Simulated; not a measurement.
Fractional charge and spin in the 7s shell of hassium: the spin-up occupation runs from 0 to 1 and the spin-down occupation from 0 to 1; the fullest corner is Hs+, [Rn] 5f14 6d(up 2.5, down 2.5) 7s(up 1, down 1). Method: scalar-relativistic Kohn-Sham, PBE, spin-polarised, spherical densities, finite nucleus; Fermi nuclear charge, rms radius of each element as measured or else 0.836 A^(1/3) + 0.57 fm; computed with a radial shooting solver on a logarithmic mesh with Libxc functionals. Energy (eV) minus the two flat planes that join the four corners (they meet along the diagonal where the two added fractions sum to one electron); zero is where a piecewise linear energy would lie.

down \ up       0    0.25     0.5    0.75       1
0           0.000  -0.773  -1.027  -0.768   0.000
0.25       -0.773  -0.973  -0.663   0.153  -0.723
0.5        -1.027  -0.663   0.204  -0.624  -0.960
0.75       -0.768   0.153  -0.624  -0.912  -0.717
1           0.000  -0.723  -0.960  -0.717   0.000

Corners above the fullest one (they belong to Hs2+ and the next ion): (up 1, down 0) 19.487 eV, (up 0, down 1) 19.487 eV, (up 0, down 0) 47.746 eV. With half an added electron in each spin the energy lies 0.204 eV from the planes, and with half an added electron in spin up alone -1.027 eV. The planes are only a guide here: the flat-plane condition holds for ground states with one frontier orbital, while this shell lies below other occupied shells, so the corners above the fullest one are inner-hole states and not the ground states of those ions.

Run times: 15 timed runs behind this needed 0.46 to 0.49 s of wall time each (median 0.47 s), on one thread (processor not recorded).
